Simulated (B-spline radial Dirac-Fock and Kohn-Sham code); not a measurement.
**Pa⁷⁺: non-radiative channels of the 2p3/2 vacancy**

System: the Pa⁷⁺ ion, configuration 1s2 2s2 2p6 3s2 3p6 3d10 4s2 4p6 4d10 4f14 5s2 5p6 5d10 6s2 6p4.

The computed values come from a radial atomic solver: independent-particle radiative and Coulomb Auger rates from relativistic LDA hole-state orbitals, with Dirac-Fock energies. Kinetic energies are configuration averages from the vacuum level; the two-hole energies are estimated from single-hole states.

```csv
transition,kinetic energy (eV),width (meV),share (%)
L3-M1M3,6998.3,138,3.0
L3-M2M3,7346.9,237,5.2
L3-M3M3,8180.8,268,5.9
L3-M3M4,8744.6,304,6.7
L3-M3M5,8918.4,391,8.6
L3-M4M5,9471.4,829,18.3
L3-M5M5,9642.3,519,11.4
L3-M4N5,12258.5,131,2.9
L3-M5N4,12384.5,160,3.5
L3-M5N5,12427.0,189,4.2
```

The listed channels hold 70 % of the non-radiative rate. Summed by principal shells, of 4.54 eV in all: LMM 63.7 %, LMN 27.1 %, LMO 5.0 %, LNN 2.7 %, LNO 1.0 %, LMP 0.4 %.
